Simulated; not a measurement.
Values are calculated unless marked as measured or tabulated.
Bk52+, configuration [Kr] 4d9. Code: a radial shooting solver on a logarithmic mesh with Libxc functionals. Model: scalar-relativistic Kohn-Sham, LDA (Slater exchange, VWN5 correlation), spin-polarised, spherical densities, finite nucleus; open shells are filled with parallel spins first (spin-orbit coupling, left out, can overturn this in heavy ions); Fermi nuclear charge, rms radius 5.82 fm (estimated from 0.836 A^(1/3) + 0.57 fm).

Normalised radial functions P(r) = r R(r), r in bohr:

```
   r/bohr * 3d down, o 5s up (the largest magnitude, 2.82, reaches the edge; | marks zero, & curves that meet)
 0.000973                             * o
 0.001417                             *  o
 0.002081                             *  o
  0.00303                             *   o
 0.004413                             *   o
 0.006479                             *   o
 0.009437                             *  o
  0.01385                             o*
  0.02018                          o  |  *
  0.02939                       o     |     *
  0.04315                        o    |           *
  0.06284                             | o                 *
  0.09226                             |       o                  *
   0.1344                             |  o                      *
   0.1957                   o         |              *
   0.2873                        o    |    *
   0.4185                             |*             o
   0.6095                             *             o
   0.8948                             * o
    1.303                             &
```

3d down: eigenvalue -6746.5 eV, 0 radial nodes, <r> = 0.128 bohr, 90 % of the charge inside 0.197 bohr. 5s up (empty): eigenvalue -2240.1 eV, 4 radial nodes at r = 0.0139, 0.0578, 0.147, 0.316 bohr, <r> = 0.482 bohr, 90 % of the charge inside 0.668 bohr.

Run time: the calculation behind this took 0.21 s (wall time) on one thread (processor not recorded).
